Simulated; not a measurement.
Species: Fr63+. Configuration: [Ar] 3d6 (the NIST ground configuration).

Calculated with a radial shooting solver on a logarithmic mesh with Libxc functionals: non-relativistic Kohn-Sham, LDA (Slater exchange, Perdew-Wang correlation), spin-unpolarised, spherical densities, point nucleus; relativity is left out, which matters for an element this heavy.

Energy parts (eV):
part                       energy
total                  -506833.28
kinetic                 506764.57
electron-nucleus      -1075259.67
Hartree                  67768.30
exchange-correlation     -6106.49

Orbitals (lengths in bohr, moments of r in powers of bohr; <r^-3> diverges for s and p1/2):
orbital  occ.  eigenvalue (eV)  <1/r>       <r^4>  <r^-3>      <r>
1s          2        -93666.46  86.41   4.112e-07       -  0.01739
2s          2        -19493.42  20.55  0.00006322       -  0.07258
2p          6        -19000.38  20.57  0.00003919   23830  0.06122
3s          2        -7543.094  8.419    0.001746       -   0.1747
3p          6        -7327.094  8.379    0.001487    5879   0.1651
3d          6        -6951.133  8.292   0.0009059    1069   0.1423
4s          0        -3965.561  4.484     0.01968       -   0.3269
4p          0        -3869.212  4.450     0.01859    2213   0.3198

The highest occupied level is 3d at -6951.1 eV. Summed over all electrons, <r^2> = 0.4381 bohr^2, which gives a Langevin (diamagnetic) susceptibility term of -0.347 x 10^-6 cm^3/mol. Virial ratio -V/T = 2.00014.

Run time: the calculation behind this took 0.09 s of wall time on one thread (processor not recorded).
